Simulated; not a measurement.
Reactions of `C[C](C)(C)[Ge]([F])([F])[F]`.

Program: an electronic-structure code. Geometries: PBE0-D4/def2-TZVP. ΔE: electronic, gas phase. CBS: MP2 limit from def2 TZ/QZ plus the TZ coupled-cluster correction, frozen cores. This one scheme is used for every species, atoms too. Functionals use def2-TZVPP. No spin–orbit coupling; open shells (•) take unrestricted orbitals. Spin–orbit coupling would lower the free atoms: a little for C, F; clearly for Ge. def2 core potentials past Kr. For Ga, Ge, I, Se outer-core shells are correlated without core-valence functions, so the limit isn't a true one: a few kJ/mol of doubt a bond, and 10 to 20 or more in all where bonds break to atoms. Scalar relativity is left out up to krypton. One conformer a species, not always the lowest. Close contacts that the SMILES don't draw, and that count in the energies: Ge···O 2.15 Å in `CC(=O)[O][Ge]([F])([F])[F]`.

```
                                                                                             reaction  CCSD(T)/CBS(def2) (eV)
                                           `C[C](C)(C)[Ge]([F])([F])[F]` → `[F][Ge][F]` + `CC(C)(C)F`                       ?
                               `C[C](C)(C)[Ge]([F])([F])[F]` + HI → `[F][Ge]([F])([F])[I]` + `CC(C)C`                       ?
                                       `C[C](C)(C)[Ge]([F])([F])[F]` → `[F][GeH]([F])[F]` + `C=C(C)C`                    1.46
                                             `C[C](C)(C)[Ge]([F])([F])[F]` → 4 C• + 3 F• + Ge• + 9 H•                   70.09
                           `C[C](C)(C)[Ge]([F])([F])[F]` + H₂Se → `[F][Ge]([F])([F])[SeH]` + `CC(C)C`                   -0.42
`C[C](C)(C)[Ge]([F])([F])[F]` + `[OH][Ga]([F])[Cl]` → `CC(C)(C)[O][Ga]([F])[Cl]` + `[F][GeH]([F])[F]`                    0.70
                                     `C[C](C)(C)[Ge]([F])([F])[F]` → `C[C](C)C`• + `[F][Ge]([F])[F]`•                       ?
                              `C[C](C)(C)[Ge]([F])([F])[F]` + H–F → `[F][Ge]([F])([F])[F]` + `CC(C)C`                   -0.28
                  `C[C](C)(C)[Ge]([F])([F])[F]` + `CC(=O)O` → `CC(=O)[O][Ge]([F])([F])[F]` + `CC(C)C`                   -0.13
                             `C[C](C)(C)[Ge]([F])([F])[F]` + H₂O → `[OH][Ge]([F])([F])[F]` + `CC(C)C`                   -0.18
```

Q: Fill in the missing values. (An estimate is asked.)

A: Computed: `C[C](C)(C)[Ge]([F])([F])[F]` → `[F][Ge][F]` + `CC(C)(C)F`: +1.63 eV; `C[C](C)(C)[Ge]([F])([F])[F]` + HI → `[F][Ge]([F])([F])[I]` + `CC(C)C`: -0.56 eV; `C[C](C)(C)[Ge]([F])([F])[F]` → `C[C](C)C`• + `[F][Ge]([F])[F]`•: +3.84 eV.

Largest T1 diagnostic: 0.015, for `[F][Ge][F]`.

Wall times of runs on species here (2 to 17 atoms): PBE0-D4/def2-TZVPP single point (20 runs), 0.15 to 11 s each on 2 to 4 threads, plus one NVIDIA H100 GPU for 3 of the runs; PBE0-D4/def2-TZVP relaxation (20 runs), 0.76 to 47 s each on 2 to 4 threads, plus one NVIDIA H100 GPU for 3 of the runs; CCSD(T)/def2-TZVPP single point (20 runs), 0.25 s to 11 min each on 2 to 4 threads, plus one NVIDIA H100 GPU for 4 of the runs; PBE0-D4/def2-TZVP vibrational analysis (18 runs), 0.8 s to 2.7 min each on 2 to 4 threads, plus one NVIDIA H100 GPU for one of the runs. They ran on various AMD EPYC, Arm Neoverse and Intel Xeon processors (where recorded). Some hosts and some GPUs were shared, and the program was a development build.
